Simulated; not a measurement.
Values are calculated unless marked as measured or tabulated.
Bh VI, 102 electrons, occupied as [Rn] 5f14 6d2. Level of theory: scalar-relativistic Kohn-Sham, SCAN, spin-polarised, spherical densities, finite nucleus; open shells are filled with parallel spins first (spin-orbit coupling, left out, can overturn this in heavy ions); meta-GGA in the generalised Kohn-Sham scheme; Fermi nuclear charge, rms radius 5.97 fm (estimated from 0.836 A^(1/3) + 0.57 fm) (a radial shooting solver on a logarithmic mesh with Libxc functionals).

Unscreened Slater integrals over Kohn-Sham orbitals (hartree). They are taken over the spin-up orbitals.

F0(6d,6d): 0.51765
F2(6d,6d): 0.28461
F4(6d,6d): 0.19371
F0(6d,5f): 0.63263
F2(6d,5f): 0.20189
F4(6d,5f): 0.10381
G1(6d,5f): 0.080029
G3(6d,5f): 0.069228
G5(6d,5f): 0.055058
F0(6d,6p): 0.58014
F2(6d,6p): 0.29532
G1(6d,6p): 0.33524
G3(6d,6p): 0.21324
F0(6d,6s): 0.61092
G2(6d,6s): 0.16459
F0(5f,5f): 1.0969
F2(5f,5f): 0.55474
F4(5f,5f): 0.36742
F6(5f,5f): 0.27198
F0(5f,6p): 0.79993
F2(5f,6p): 0.33080
G2(5f,6p): 0.17584
G4(5f,6p): 0.13666
F0(5f,6s): 0.93631
G3(5f,6s): 0.26002
F0(6p,6p): 0.68817
F2(6p,6p): 0.38059
F0(6p,6s): 0.75282
G1(6p,6s): 0.45416
F0(6s,6s): 0.85238

Derived for the open shells (J is the average intra-shell exchange parameter used in DFT+U). 6d: Racah B = F2/49 - 5 F4/441 = 0.003612 hartree, C = 35 F4/441 = 0.01537 hartree, C/B = 4.26, F4/F2 = 0.681, J = (F2 + F4)/14 = 0.03417 hartree.

The run behind this took 0.35 s (wall time) on one thread (processor not recorded).
